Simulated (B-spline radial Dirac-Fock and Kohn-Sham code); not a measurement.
**Elastic scattering of 300 eV electrons by the Bh atom**

Calculated with a radial atomic solver, using relativistic (Dirac) partial waves in the static field of the Dirac-Fock atom with Furness-McCarthy exchange, without polarisation or absorption potentials.

Input of the calculation (task.json; shells as n, l, electrons):

```json
{"items": [{
  "Z": 107,
  "q": 0,
  "cfg": [[1, 0, 2], [2, 0, 2], [2, 1, 6], [3, 0, 2], [3, 1, 6], [3, 2, 10], [4, 0, 2], [4, 1, 6], [4, 2, 10], [4, 3, 14], [5, 0, 2], [5, 1, 6], [5, 2, 10], [5, 3, 14], [6, 0, 2], [6, 1, 6], [6, 2, 5], [7, 0, 2]],
  "A": 270,
  "rrms": 5.9733,
  "do": "elastic",
  "energies": [[300, 0]],
  "theta": [0, 1, 2, 3, 5, 7, 10, 15, 20, 25, 30, 40, 50, 60, 70, 80, 90, 100, 110, 120, 130, 140, 150, 160, 170, 180]
}]}
```

Launch: `python xray2_run.py task.json out`

| θ (°) | dσ/dΩ (a₀²/sr) | Sherman function |
| --- | --- | --- |
| 0 | 114 | 0.000 |
| 1 | 113 | 0.000 |
| 2 | 109 | 0.000 |
| 3 | 102 | 0.000 |
| 5 | 82.7 | -0.001 |
| 7 | 61.0 | -0.002 |
| 10 | 32.4 | -0.006 |
| 15 | 6.86 | -0.035 |
| 20 | 0.942 | -0.191 |
| 25 | 1.48 | -0.018 |
| 30 | 2.39 | 0.058 |
| 40 | 1.33 | 0.187 |
| 50 | 0.0446 | 1.000 |
| 60 | 0.440 | -0.424 |
| 70 | 0.730 | -0.299 |
| 80 | 0.378 | -0.217 |
| 90 | 0.219 | 0.292 |
| 100 | 0.247 | 0.432 |
| 110 | 0.0922 | 0.478 |
| 120 | 0.109 | -0.453 |
| 130 | 0.450 | -0.214 |
| 140 | 0.463 | -0.157 |
| 150 | 0.0678 | -0.227 |
| 160 | 0.281 | 0.091 |
| 170 | 1.41 | 0.019 |
| 180 | 2.11 | 0.000 |

Q: What integrated cross sections go with this distribution?

A: The total elastic cross section is 14.4 a₀², the first transport cross section 4.47 a₀² and the second, weighted with (3/2) sin²θ, 5.06 a₀². The mean deflection is ⟨1 − cos θ⟩ = 0.309, and 12 % of the collisions scatter beyond 90°.

On this grid of angles the cross section has minima near 20°, 50°, 90°, 110°, 150°, from interference among the few low partial waves with large phase shifts.

Phase shifts modulo π (rad) for κ = −1 to −5: -0.807, -0.324, 0.234, 0.429, 0.143.
